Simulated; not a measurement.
Reactions of C$_{2}$H$_{5}$BO$_{2}$ (`BC(=O)OC`).

Program: an electronic-structure code. Geometries: PBE0-D4/def2-TZVP. ΔE: electronic, gas phase. CBS: MP2 limit from def2 TZ/QZ plus the TZ coupled-cluster correction, frozen cores. This one scheme is used for every species. Open shells (•) are unrestricted, without spin–orbit coupling. Elements past krypton have def2 core potentials. For In outer-core shells are correlated without core-valence functions, which leaves a few kJ/mol of doubt a bond. One conformer a species, not always the lowest. Close contacts that the SMILES don't draw, and that count in the energies: O···B 1.66 Å in `BC(=O)N=C`.

```json
{"reaction": "`BC(=O)OC` + `[OH][InH2]` → `C[O][InH2]` + `BC(=O)O`", "MP2/CBS(def2) (kJ/mol)": "21", "HF/CBS(def2) (kJ/mol)": "17", "CCSD(T)/CBS(def2) (kJ/mol)": "20"}
{"reaction": "`BC(=O)OC` → `COBC=O`", "MP2/CBS(def2) (kJ/mol)": "-95", "HF/CBS(def2) (kJ/mol)": "-96", "CCSD(T)/CBS(def2) (kJ/mol)": "-97"}
{"reaction": "`BC(=O)OC` + `C=C=C=C` → `BC=C=C=C` + `COC=O`", "MP2/CBS(def2) (kJ/mol)": "-41", "HF/CBS(def2) (kJ/mol)": "-39", "CCSD(T)/CBS(def2) (kJ/mol)": "-34"}
{"reaction": "`BC(=O)OC` → `B1COCO1`", "MP2/CBS(def2) (kJ/mol)": "-142", "HF/CBS(def2) (kJ/mol)": "-124", "CCSD(T)/CBS(def2) (kJ/mol)": "-139"}
{"reaction": "`BC(=O)OC` → `BOC(C)=O`", "MP2/CBS(def2) (kJ/mol)": "-184", "HF/CBS(def2) (kJ/mol)": "-186", "CCSD(T)/CBS(def2) (kJ/mol)": "-179"}
{"reaction": "`BC(=O)OC` → `CBOC=O`", "MP2/CBS(def2) (kJ/mol)": "-207", "HF/CBS(def2) (kJ/mol)": "-203", "CCSD(T)/CBS(def2) (kJ/mol)": "-201"}
{"reaction": "`BC(=O)OC` → `[BH2]`• + `CO[C]=O`•", "MP2/CBS(def2) (kJ/mol)": "450", "HF/CBS(def2) (kJ/mol)": "330", "CCSD(T)/CBS(def2) (kJ/mol)": "441"}
{"reaction": "`BC(=O)OC` + `C=N` → `BC(=O)N=C` + CH₃OH", "MP2/CBS(def2) (kJ/mol)": "43", "HF/CBS(def2) (kJ/mol)": "83", "CCSD(T)/CBS(def2) (kJ/mol)": "50"}
{"reaction": "`BC(=O)OC` + `C=C` → `C=CC(=O)OC` + BH₃", "MP2/CBS(def2) (kJ/mol)": "5", "HF/CBS(def2) (kJ/mol)": "1", "CCSD(T)/CBS(def2) (kJ/mol)": "9"}
{"reaction": "`BC(=O)OC` + `N[SiH2][SiH3]` → `BN[SiH2][SiH3]` + `COC=O`", "MP2/CBS(def2) (kJ/mol)": "-142", "HF/CBS(def2) (kJ/mol)": "-140", "CCSD(T)/CBS(def2) (kJ/mol)": "-139"}
```

Largest T1 diagnostic: 0.020, for `CO[C]=O`•.

Wall-clock times of runs on species here (3 to 12 atoms): PBE0-D4/def2-TZVP relaxation (21 runs), 2 to 54 s each; PBE0-D4/def2-TZVP vibrational analysis (20 runs), 1.7 s to 2.8 min each. They ran on 2 to 4 threads of various AMD EPYC, Arm Neoverse and Intel Xeon processors (where recorded). Some hosts were shared, so the times are rough. The program was a development build.
